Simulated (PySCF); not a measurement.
The aim was a calculation of C$_{4}$H$_{12}$Ge (SMILES CC(C)[CH2][GeH3]), singlet, geometry from GFN2-xTB with HF/6-31G (PySCF).

Here is a job for PySCF.
```python
from pyscf import gto, scf

mol = gto.M(
    atom='''
Ge    1.19204730    0.56714476   -0.05754356
C    -0.14291499   -0.40813352    1.02478555
C    -1.47181421   -0.75171789    0.35417463
C    -1.27787032   -1.78595875   -0.74868490
C    -2.14060935    0.49817568   -0.20427519
H     2.47695911    0.63797260    0.70755841
H     1.51822983   -0.07475567   -1.36893037
H     1.13285344    0.77920465   -0.10104307
H    -0.33651492    0.20244411    1.91116398
H     0.32633876   -1.32831449    1.38212088
H    -2.13107858   -1.18576940    1.11818937
H    -0.64106043   -1.38068517   -1.53369694
H    -2.23428227   -2.05938865   -1.18936037
H    -0.81099573   -2.68634650   -0.35444740
H    -1.53940228    0.90778741   -1.01628749
H    -2.24171535    1.25754145    0.56886375
H    -3.13015973    0.26581165   -0.59224003
''',
    basis='6-31g',
    verbose=4,
)

mf = scf.RHF(mol)
mf.kernel()
mf.analyze()
```

It wrote (shortened):

```
PySCF version 2.14.0

[INPUT] verbose = 4
[INPUT] num. atoms = 17
[INPUT] num. electrons = 68
[INPUT] charge = 0
[INPUT] spin (= nelec alpha-beta = 2S) = 0
[INPUT] symmetry False subgroup None
[INPUT] Mole.unit = angstrom
[INPUT] Symbol           X                Y                Z      unit          X                Y                Z       unit  Magmom
[...]
nuclear repulsion = 431.755187436051
number of shells = 55
number of NR pGTOs = 226
number of NR cGTOs = 87
basis = 6-31g
ecp = {}

******** <class 'pyscf.scf.hf.RHF'> ********
method = RHF
initial guess = minao
damping factor = 0
level_shift factor = 0
DIIS = <class 'pyscf.scf.diis.CDIIS'>
diis_start_cycle = 1
diis_space = 8
diis_damp = 0
SCF conv_tol = 1e-09
SCF conv_tol_grad = None
SCF max_cycles = 50
direct_scf = True
direct_scf_tol = 1e-13
Set gradient conv threshold to 3.16228e-05
Initial guess from minao.
init E= -2219.05686360375
[...]
cycle= 1 E= -2212.94023231491  delta_E= 6.12  |g|= 0.637  |ddm|= 3.73
[...]
cycle= 2 E= -2212.99825249389  delta_E= -0.058  |g|= 0.239  |ddm|= 1.46
[...]
cycle= 3 E= -2213.00358575079  delta_E= -0.00533  |g|= 0.0473  |ddm|= 0.272
[...]
cycle= 4 E= -2213.0041639685  delta_E= -0.000578  |g|= 0.00647  |ddm|= 0.0924
[...]
cycle= 5 E= -2213.00417929462  delta_E= -1.53e-05  |g|= 0.00139  |ddm|= 0.0182
[...]
cycle= 6 E= -2213.00418023883  delta_E= -9.44e-07  |g|= 0.000462  |ddm|= 0.0044
[...]
cycle= 7 E= -2213.00418034562  delta_E= -1.07e-07  |g|= 9.2e-05  |ddm|= 0.00137
[...]
cycle= 8 E= -2213.00418035332  delta_E= -7.69e-09  |g|= 1.89e-05  |ddm|= 0.000451
[...]
cycle= 9 E= -2213.00418035365  delta_E= -3.31e-10  |g|= 5.48e-06  |ddm|= 0.0001
[...]
Extra cycle  E= -2213.0041803537  delta_E= -5.64e-11  |g|= 2.47e-06  |ddm|= 1.69e-05
converged SCF energy = -2213.0041803537
**** SCF Summaries ****
Total Energy =                       -2213.004180353704669
Nuclear Repulsion Energy =             431.755187436051074
One-electron Energy =                -3908.191863316322269
Two-electron Energy =                 1263.432495526566527
Two-electron Coulomb Energy =         1367.183871771593886
DFT Exchange-Correlation Energy =     -103.751376245027359
HOMO-LUMO gap [eV] =                    13.818373328143986
**** MO energy ****
[...]
 ** Mulliken pop on meta-lowdin orthogonal AOs  **
 ** Mulliken pop  **
 ** Mulliken atomic charges  **
charge of    0Ge =     -0.11477
charge of    1C =     -0.34668
charge of    2C =     -0.02301
charge of    3C =     -0.29343
charge of    4C =     -0.29279
charge of    5H =     -0.03229
charge of    6H =     -0.03774
charge of    7H =      0.29102
charge of    8H =      0.10311
charge of    9H =      0.09601
charge of   10H =      0.08591
charge of   11H =      0.09351
charge of   12H =      0.09464
charge of   13H =      0.09339
charge of   14H =      0.09497
charge of   15H =      0.09422
charge of   16H =      0.09393
Dipole moment(X, Y, Z, Debye): -0.60189, -0.64624,  0.47574
```

Why isn't this the intended calculation, and what should change?

Atom 8 was placed far too close to atom 1. The run ends without an error, but with the wrong result: -2213.00418 Eh against -2233.39562 Eh for the correct input (20.39 Eh). Signs: nuclear repulsion 431.76 Eh in place of 366.48 Eh. Mend: move it back to a bonding distance.
```diff
-H     1.13285344    0.77920465   -0.10104307
+H     0.79742154    1.98087734   -0.34754028
```
